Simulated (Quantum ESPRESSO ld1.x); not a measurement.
Species: Fm XCII. Configuration: [He] 2s2 2p5. Calculated with ld1.x of Quantum ESPRESSO 7.5: Dirac Kohn-Sham, BLYP, spin-unpolarised, spherical densities, point nucleus; open shells fill j = l - 1/2 first.

Radial electron density D(r) = 4 pi r^2 rho(r):

r (bohr),D(r) (e/bohr)
0.0008578,29.86
0.001056,38.11
0.001311,48.62
0.001627,61.26
0.002019,76.02
0.002486,91.92
0.003085,109.4
0.003829,126.6
0.004714,141.0
0.005851,151.4
0.007261,155.0
0.00894,150.7
0.0111,139.5
0.01377,125.6
0.01709,115.7
0.02104,115.4
0.02612,125.4
0.03241,137.4
0.03991,137.9
0.04953,117.2
0.06147,79.28
0.07569,41.56
0.09393,15.10
0.1166,3.598
0.1447,0.5121
0.1781,0.04342
0.2211,0.001622

D(r) has 2 maxima, at r = 0.00715, 0.0363 bohr, and minima at 0.0191 bohr, inside which lie 2.32 electrons.

The run behind this needed 1.8 s (wall time) on one thread (processor not recorded).
